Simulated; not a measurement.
The numbers below are computed, except where a source is named.
Neutral promethium, configuration [Xe] 4f5.5 6s1.5 (fractional occupations, a model configuration). Code: a radial shooting solver on a logarithmic mesh with Libxc functionals. Model: scalar-relativistic Kohn-Sham, LDA (Slater exchange, Perdew-Wang correlation), spin-polarised, spherical densities, point nucleus; open shells are filled with parallel spins first (spin-orbit coupling, left out, can overturn this in heavy ions).

Local quantities along the radius. ELF = 1/(1 + alpha^2) is the electron localisation function; alpha = (tau - tau_W)/tau_unif compares the Pauli kinetic energy density with that of the uniform gas (summed over spins). tau is taken from the large components.

| r (bohr) | ELF | alpha |
|---|---|---|
| 0.001122 | 0.999 | 0.02403 |
| 0.001533 | 0.999 | 0.02495 |
| 0.002095 | 0.999 | 0.02691 |
| 0.002862 | 0.999 | 0.03042 |
| 0.00391 | 0.999 | 0.03653 |
| 0.005342 | 0.998 | 0.04736 |
| 0.007298 | 0.995 | 0.06776 |
| 0.00997 | 0.988 | 0.1099 |
| 0.01362 | 0.959 | 0.2075 |
| 0.01861 | 0.829 | 0.4543 |
| 0.02562 | 0.490 | 1.020 |
| 0.03501 | 0.325 | 1.440 |
| 0.04782 | 0.514 | 0.9718 |
| 0.06534 | 0.734 | 0.6019 |
| 0.08926 | 0.650 | 0.7334 |
| 0.1219 | 0.349 | 1.365 |
| 0.1666 | 0.519 | 0.9627 |
| 0.2276 | 0.750 | 0.5772 |
| 0.3109 | 0.433 | 1.145 |
| 0.4248 | 0.301 | 1.525 |
| 0.5803 | 0.731 | 0.6069 |
| 0.7928 | 0.565 | 0.8779 |
| 1.083 | 0.313 | 1.480 |
| 1.48 | 0.580 | 0.8512 |
| 2.021 | 0.553 | 0.8984 |
| 2.762 | 0.164 | 2.261 |
| 3.773 | 0.160 | 2.289 |
| 5.154 | 0.596 | 0.8237 |
| 7.041 | 0.540 | 0.9234 |
| 9.619 | 0.044 | 4.659 |
| 13.14 | 0.000 | 82.67 |

On this mesh the ELF has minima near r = 0.035, 0.12, 0.36, 1.1, 3.2 bohr, which separate the shells, and maxima near 0.076 (0.74), 0.23 (0.75), 0.58 (0.73), 1.7 (0.64), 6.0 (0.66).

Time and hardware: the calculation behind this took 0.63 s of wall time on one thread (processor not recorded).
